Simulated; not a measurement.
`C[CH2][AlH][SiH3]` + `FC#C[TeH]` → `C[CH2][AlH][TeH]` + `FC#C[SiH3]`  (redistribution)

Gas-phase electronic energies from the program, PBE0-D4/def2-TZVP geometries. CBS: MP2 limit from def2 TZ/QZ plus the TZ coupled-cluster correction, frozen cores. DFT in def2-TZVPP. B3LYP here is the variant with VWN-RPA as its local correlation; programs differ in this. Elements past krypton have def2 core potentials. For Te outer-core shells are correlated without core-valence functions, which leaves a few kJ/mol of doubt a bond. One conformer a species, not always the lowest.

Task: Is it downhill or uphill in electronic energy at CCSD(T)/CBS, and by how much? (Estimate.)

Result: The calculation gave: Downhill: ΔE = -197.4 kJ/mol.

Task: What do these levels give: r2SCAN-D4, B3LYP-D4, r2SCAN, CCSD(T)/def2-TZVPP, MP2/def2-QZVPP, HF/CBS(def2)? (An estimate is asked.)

Result: the program gave: r2SCAN-D4 -197.6, B3LYP-D4 -191.0, r2SCAN -197.6, CCSD(T)/def2-TZVPP -191.4, MP2/def2-QZVPP -208.4, HF/CBS(def2) -206.9 kJ/mol.

Largest T1 diagnostic among the species: 0.013.

From PBE to PBE0 (25 % exact exchange), in def2-TZVPP and without D4, ΔE moves by −8.0 kJ/mol.

Wall-clock times of runs on species here (5 to 13 atoms): PBE0-D4/def2-TZVPP single point (4 runs), 2 to 5.5 s each; CCSD(T)/def2-TZVPP single point (4 runs), 36 s to 3 min each. They ran on 2 to 4 threads of various Arm Neoverse processors. The hosts were shared, and the program was a development build.
